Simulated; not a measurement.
All-electron atom: Bk LXXIII in [Ar] 3d7.

Calculated with a radial shooting solver on a logarithmic mesh with Libxc functionals: Dirac Kohn-Sham, BLYP, spin-unpolarised, spherical densities, finite nucleus; open shells fill j = l - 1/2 first; Fermi nuclear charge, rms radius 5.82 fm (estimated from 0.836 A^(1/3) + 0.57 fm).

Energy parts (Ry):
| part | energy |
|---|---|
| total | -53544.3295 |
| kinetic | 69775.1128 |
| electron-nucleus | -129391.8978 |
| Hartree | 6719.5749 |
| exchange-correlation | -647.1195 |

Orbitals (lengths in bohr, moments of r in powers of bohr; <r^-3> diverges for s and p1/2):
orbital  occ.  eigenvalue (Ry)      <r^2>  <r^-3>  <1/r>
1s1/2       2        -10078.88  0.0002248       -  135.1
2s1/2       2        -2233.663   0.003255       -  34.72
2p1/2       2        -2176.372   0.002209       -  34.73
2p3/2       4        -1805.951   0.003345   43360  24.35
3s1/2       2        -831.2520    0.01998       -  13.00
3p1/2       2        -806.6879    0.01769       -  12.91
3p3/2       4        -713.4207    0.02284   12010  10.14
3d3/2       4        -677.5945    0.01671    2169  9.999
3d5/2       3        -658.6048    0.01804    1620  9.471

The highest occupied level is 3d5/2 at -8960.8 eV. For comparison, the ionisation energy in NIST's Atomic Spectra Database is 9050 eV (theoretical). In exact Kohn-Sham theory the highest level is minus the ionisation energy, but local and semilocal functionals leave it too shallow, through self-interaction and a potential that decays too fast; potentials with the right tail come closer. Summed over all electrons, <r^2> = 0.3124 bohr^2, which gives a Langevin (diamagnetic) susceptibility term of -0.247 x 10^-6 cm^3/mol. The electron density at the nucleus is 9.36e+06 e/bohr^3. The density falls to 0.001 e/bohr^3 at r = 0.47 bohr.

Beside tabulated values, note that spin-unpolarised runs miss the spin-polarisation part of the exchange energy of open shells.

Time and hardware: the calculation behind this took 0.06 s (wall time) on one thread (processor not recorded).
